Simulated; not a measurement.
Program: an electronic-structure code.

Input:

```yaml
crystal:
  periodic: [false, false, false]
  atoms:
    - { symbol: B, position_ang: [-0.364894, 0.161503, 0.505985] }
    - { symbol: F, position_ang: [-0.245883, -1.124685, 0.930346] }
    - { symbol: F, position_ang: [1.246014, 0.688793, 0.360507] }
    - { symbol: O, position_ang: [-1.029548, 0.486953, -0.647755] }
    - { symbol: H, position_ang: [-0.928226, -0.202401, -1.326219] }
    - { symbol: O, position_ang: [-0.653705, 1.121441, 1.632954] }
    - { symbol: Al, position_ang: [1.084528, 1.962749, 1.661037] }
    - { symbol: H, position_ang: [1.798083, 1.536401, 3.021343] }
    - { symbol: H, position_ang: [1.05532, 3.419963, 1.032126] }
    - { symbol: H, position_ang: [-0.961187, 0.634885, 2.420974] }
basis:
  gaussian: { orbitals: def2-SVP }
hamiltonian:
  xc: pbe
  dispersion: d4
neb:
  order_check: false
  images: 9
  f_tol: 0.05
  max_iterations: 8
  optimiser: lbfgs
  climbing: immediate
  final_atoms:
    - { symbol: B, position_ang: [-0.364894, 0.161503, 0.505985] }
    - { symbol: F, position_ang: [-0.245883, -1.124685, 0.930346] }
    - { symbol: F, position_ang: [1.246014, 0.688793, 0.360507] }
    - { symbol: O, position_ang: [-1.029548, 0.486953, -0.647755] }
    - { symbol: H, position_ang: [-0.928226, -0.202401, -1.326219] }
    - { symbol: O, position_ang: [-0.653705, 1.121441, 1.632954] }
    - { symbol: Al, position_ang: [1.084528, 1.962749, 1.661037] }
    - { symbol: H, position_ang: [1.798083, 1.536401, 3.021343] }
    - { symbol: H, position_ang: [1.05532, 3.419963, 1.032126] }
    - { symbol: H, position_ang: [-0.961187, 0.634885, 2.420974] }
  initial_path: idpp
```

Run as:

```bash
$ dft run input.yaml --threads 4 --pin off --max-ram 5120MiB --backend cpu --events-out ev --progress --plain --runs-dir out
```

Does this input run?

The program refused the input.

```
Error: invalid value for `neb.final_atoms`: is identical to crystal.atoms — the two endpoints must differ for a path to exist
```

The PBE-D4/def2-SVP path search behind this (10 atoms in its input) lasted 0.02 s of wall time on 4 threads of Arm Neoverse V2. The host was shared, and the program was a development build.
